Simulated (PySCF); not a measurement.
Indirect couplings

Geometry (Å), atoms numbered from 1 in this order:
```xyz
20

C    -2.839    0.603   -0.537
C    -2.071   -0.062    0.602
C    -0.623   -0.297    0.265
C    -0.248   -1.446   -0.464
C     1.066   -1.686   -0.841
C     2.034   -0.746   -0.479
S     3.743   -0.742   -0.783
C     3.842    0.781    0.072
N     2.742    1.253    0.544
C     1.688    0.416    0.251
C     0.352    0.630    0.617
H    -2.814   -0.016   -1.447
H    -3.894    0.765   -0.266
H    -2.398    1.579   -0.792
H    -2.137    0.563    1.507
H    -2.547   -1.024    0.854
H    -1.018   -2.174   -0.735
H     1.331   -2.585   -1.399
H     4.812    1.274    0.178
H     0.101    1.530    1.183
```

Indirect spin–spin couplings were computed at B3LYP/pcJ-1 (without the spin–dipole term) (PySCF) on a PBE0-D3(BJ)/def2-SVP structure, for the isolated molecule, without vibrational or relativistic corrections. Couplings are averaged over pairs made equivalent by symmetry, fast rotation or ring inversion, so a value needn't be that of the named pair in this geometry, while other rotamers aren't included; one pair stands for each set, and the list holds a selection of those of at least 1.5 Hz over up to four bonds, among pairs with at least one H atom (others weren't computed).

Isotopes: ¹³C, ¹H, ³³S, ¹⁵N. Couplings to quadrupolar nuclei such as 17O and 33S are rarely resolved in practice.

```
    pair  bonds  J (Hz)
 C1, H12      1       ?
 C2, H15      1   132.4
 C4, H17      1       ?
 C5, H18      1   170.5
 C8, H19      1   224.6
C11, H20      1   168.7
 C2, H12      2    -3.4
 C3, H15      2       ?
 C3, H17      2     1.6
 C5, H17      2     2.0
 S7, H19      2    16.4
 N9, H19      2   -12.1
H12, H13      2       ?
 C2, H17      3       ?
 C2, H20      3       ?
 C3, H12      3     5.3
 C3, H18      3       ?
 C4, H15      3     6.3
 C6, H19      3     1.9
 C6, H20      3     7.0
C10, H18      3     6.4
C10, H19      3    15.5
C11, H17      3     7.2
H12, H15      3     8.6
H17, H18      3     9.2
H17, H20      4       ?
```

Q: Estimate the withheld couplings, with signs.

A: 
- ¹J(C1,H12) = 133.7 Hz (bond length 1.101 Å, sp3 carbon)
- ¹J(C4,H17) = 164.9 Hz (bond length 1.094 Å, sp2 carbon)
- ²J(C3,H15) = -5.0 Hz (angle at C2 109°)
- ²J(H12,H13) = -13.8 Hz
- ³J(C2,H17) = 4.6 Hz (dihedral angle 3°)
- ³J(C2,H20) = 5.3 Hz (dihedral angle 3°)
- ³J(C3,H18) = 7.9 Hz (dihedral angle 180°)
- ⁴J(H17,H20) = 1.5 Hz

Cost: the B3LYP/pcJ-1 indirect spin-spin coupling run behind this (20 atoms in its input) took 70 s (wall time) on 2 threads of AMD EPYC 9R45, with a peak memory of 2.3 GiB. The host was shared, so the time is rough.
